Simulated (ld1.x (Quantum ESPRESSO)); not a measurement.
## An odd input for ld1.x (Quantum ESPRESSO) 7.5 (Pu)

Command:

```bash
ld1.x < Pu.in > Pu.out
```

Input:

```
&input
   title='Pu', zed=94., rel=1, dft='PZ', iswitch=3,
   config='[Rn] 5f6 6d0 7s1.75 7p0',
   nld=4, rlderiv=3.25, eminld=-4.0, emaxld=5.0, deld=0.02
 /
 &inputp
   pseudotype=2, tm=.true., lloc=0,
   nlcc=.true., new_core_ps=.true., rcore=1.35,
   file_pseudopw='Pu.UPF', file_wfcaegen='ae.wfc', file_wfcncgen='nc.wfc', file_beta='beta', file_chi='chi'
 /
4
7S  1  0   1.75   0.00  2.95  2.95  0.0
6D  3  2   0.00   0.00  3.00  3.00  0.0
5F  4  3   6.00   0.00  1.60  1.60  0.0
6P  2  1   6.00   0.00  2.10  2.10  0.0
 &test
   configts(1)='5f6 6p6 6d0 7s1.75 7p0'
 /
```

This is an input that runs to its end, with one change: lloc set to 0 without reordering the list of waves. The unchanged file is no sound one. Note: ghost state, extra bound levels that the all-electron valence spectrum of the same l lacks: s at -2.45 eV. A true bound ghost makes a file unfit for plane-wave use.

Question: How does the run end?

Answer: The program refuses the input: "ld1_setup: mismatch between lloc and l of the wavefunction chosen for local potential".

```
Program LD1 v.7.5

 %%%%%%%%%%%%%%%%%%%%%%%%%%%%%%%%%%%%%%%%%%%%%%%%%%%%%%%%%%%%%%%%%%%%%%%%%%%%%%
     Error in routine ld1_setup (4):
     mismatch between lloc and l of the wavefunction chosen for local potential
 %%%%%%%%%%%%%%%%%%%%%%%%%%%%%%%%%%%%%%%%%%%%%%%%%%%%%%%%%%%%%%%%%%%%%%%%%%%%%%

     stopping ...
```
